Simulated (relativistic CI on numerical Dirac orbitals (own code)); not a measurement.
Calculated levels, Rg73+

Calculated at this level of theory: Dirac-Coulomb-Breit CI, KLI orbitals optimised for each configuration, model QED (radiative potential, 1s self-energy scaled to tabulated hydrogen-like ionisation energies up to Z = 110 and extrapolated), unscaled Slater integrals (own radial code, finite nucleus).

Configuration list (outside the closed core [Ar] 3d10): 4s²4p⁶4d², 4s²4p⁶4d4f, 4s²4p⁵4d³, 4s²4p⁵4d²4f, 4s4p⁶4d³, 4s4p⁶4d²4f, 4s²4p⁶4f5s, 4s²4p⁶4d5s, 4s²4p⁶4d5p, 4s²4p⁵4d²5s, 4s²4p⁶4d5d, 4s²4p⁶4d5f, 4s²4p⁶5s5p, 4s²4p⁶4d5g, 4s²4p⁶4d6s, 4s4p⁶4d²5s, 4s²4p⁶4f², 4s²4p⁵4f³, 4s4p⁶4f³, 4p⁶4d⁴, 4p⁵4d⁵, 4p⁵4d⁴4f, 4s²4p⁶4f5p, 4s²4p⁵4f²5p, 4s4p⁶4f²5p, 4s²4p⁶5s², 4s²4p⁵4f5s², 4s4p⁶4f5s², 4s²4p⁶5p², 4s²4p⁵4f5p², 4s4p⁶4f5p², 4s4p⁶4d5s², 4s4p⁵4d4f5s², 4p⁶4d4f5s². Double excitations out of closed p, d and f shells are left out; levels of such configurations are missing from the list, as are those of other unlisted configurations, and high levels can miss mixing partners. These lack a partner that the ground configuration has and come out too high: 4s²4p⁵4d²5s, 4s4p⁶4d²5s.

The lowest level is 4s²4p⁶4d² ³F2, with 69 % of that term; Hund's rules for 4s²4p⁶4d² give ³F with J = 2, in agreement.

```
No.  Configuration  Term  J   E (eV)    %  Landé g  Lifetime (s)
  1      4s²4p⁶4d²    ³F  2    0.000   69    0.776              
  2      4s²4p⁶4d²    ³P  0   16.779   63               7.44e-02
  3      4s²4p⁶4d²    ³F  3  152.275  100    1.070      3.09e-08
  4      4s²4p⁶4d²    ³P  2  159.334   50    1.158      6.77e-08
  5      4s²4p⁶4d²    ¹G  4  162.312   77    1.044      1.95e-05
  6      4s²4p⁶4d²    ³P  1  162.365  100    1.489      4.91e-08
  7      4s²4p⁵4d³   ³D°  2  307.409   28    1.073      2.58e-11
  8      4s²4p⁶4d²    ³F  4  310.185   77    1.180      2.41e-08
  9      4s²4p⁵4d³   ³P°  1  313.280   24    1.035      1.44e-11
 10      4s²4p⁵4d³   ³P°  0  313.825   52               2.67e-08
 11      4s²4p⁵4d³   ³F°  3  315.871   26    1.055      5.15e-11
 12      4s²4p⁶4d²    ¹D  2  316.298   48    1.193      2.35e-08
 13      4s²4p⁶4d²    ¹S  0  333.092   64               1.99e-08
 14      4s²4p⁵4d³   ⁵F°  3  451.300   36    1.252      3.87e-11
 15      4s²4p⁵4d³   ⁵S°  2  456.145   23    1.440      4.09e-11
 16      4s²4p⁵4d³   ⁵G°  4  456.408   30    1.174      7.35e-11
 17      4s²4p⁵4d³   ⁵D°  2  461.137   37    1.141      1.45e-11
 18      4s²4p⁵4d³   ⁵D°  1  461.225   40    1.019      2.65e-11
 19      4s²4p⁵4d³   ³G°  5  462.985   34    1.125      3.54e-11
 20      4s²4p⁵4d³   ⁵D°  0  463.307   42               2.49e-11
 21      4s²4p⁵4d³   ³H°  6  463.372   41    1.094      6.39e-03
 22      4s²4p⁵4d³   ³F°  4  463.631   28    1.060      3.80e-11
 23      4s²4p⁵4d³   ³G°  3  463.818   43    1.035      2.91e-11
 24      4s²4p⁵4d³   ³G°  4  469.575   34    1.084      6.88e-11
 25      4s²4p⁵4d³   ³D°  2  470.803   33    1.200      3.05e-11
 26      4s²4p⁵4d³   ³S°  1  470.988   31    1.599      1.44e-11
 27      4s²4p⁵4d³   ³G°  3  472.840   27    1.117      1.82e-11
 28      4s²4p⁵4d³   ¹H°  5  476.815   33    1.058      7.70e-11
 29      4s²4p⁵4d³   ³G°  3  479.646   38    0.854      1.26e-12
 30      4s²4p⁵4d³   ³F°  4  484.007   45    1.186      9.25e-11
 31      4s²4p⁵4d³   ³F°  2  485.310   28    0.956      1.24e-12
 32      4s²4p⁵4d³   ³P°  2  488.306   25    1.086      2.64e-12
 33      4s²4p⁵4d³   ³D°  3  495.630   47    1.222      4.87e-11
 34      4s²4p⁵4d³   ³D°  1  500.949   25    0.909      9.00e-13
 35      4s²4p⁵4d³   ³D°  1  504.135   42    0.755      1.99e-13
 36     4s²4p⁶4d4f   ³H°  4  505.813   82    0.827      8.27e-11
 37     4s²4p⁶4d4f   ³F°  2  532.529   34    0.817      1.51e-13
 38     4s²4p⁶4d4f   ³G°  3  553.530   49    0.835      9.49e-14
 39     4s²4p⁶4d4f   ³G°  4  560.523   39    1.068      2.27e-12
 40     4s²4p⁶4d4f   ³D°  1  561.140   27    0.935      1.12e-13
 41     4s²4p⁶4d4f   ³F°  3  565.579   42    1.148      1.54e-12
 42     4s²4p⁶4d4f   ³H°  5  568.986   57    1.037      2.82e-12
 43     4s²4p⁶4d4f   ³P°  2  571.868   48    1.322      2.33e-12
 44      4s²4p⁵4d³   ⁵F°  4  604.379   31    1.256      7.86e-11
 45      4s²4p⁵4d³   ⁵G°  5  609.275   49    1.220      2.80e-11
```

Energies count from the lowest computed level; ° marks odd parity; lifetimes are radiative, by E1, M1, E2, M2, E3 decay to levels of this space only.

The mean weight of the leading LS term, summed over parents, in these 45 levels is 44 %, and that of the leading jj configuration (from the same eigenvectors) 93 %, so jj coupling describes them better and the LS labels are nominal.

At this charge energies of transitions that change n are usually good to better than 1 %, and those within a shell (Δn = 0) to a few per cent.

LS names give the leading component of a level, which can be under half, so a name can repeat, a term be missing and a line seem to break the LS rules.

Run time: the run behind this took 6.9 s of wall time on one thread of Arm Neoverse V1. The host was shared, so the time is rough.
